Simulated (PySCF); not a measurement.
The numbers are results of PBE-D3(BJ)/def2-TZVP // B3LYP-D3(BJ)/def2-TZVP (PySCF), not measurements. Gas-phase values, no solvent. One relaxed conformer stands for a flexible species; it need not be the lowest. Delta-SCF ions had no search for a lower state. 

Reference species (SMILES): `N(=[SiH]\[SiH]=C)/[H]` (C–Si–Si–N torsion 180°) (neutral, multiplicity 1).

The LUMO is -3.30 eV and the vertical ionisation energy (Delta-SCF) is 8.63 eV.

Changed species: `C1=N[SiH2][SiH2]1`.

What does the change do to the LUMO and vertical ionisation energy (Delta-SCF)?

the LUMO goes up by 0.96 eV, to -2.34 eV; the vertical ionisation energy (Delta-SCF) hardly moves.
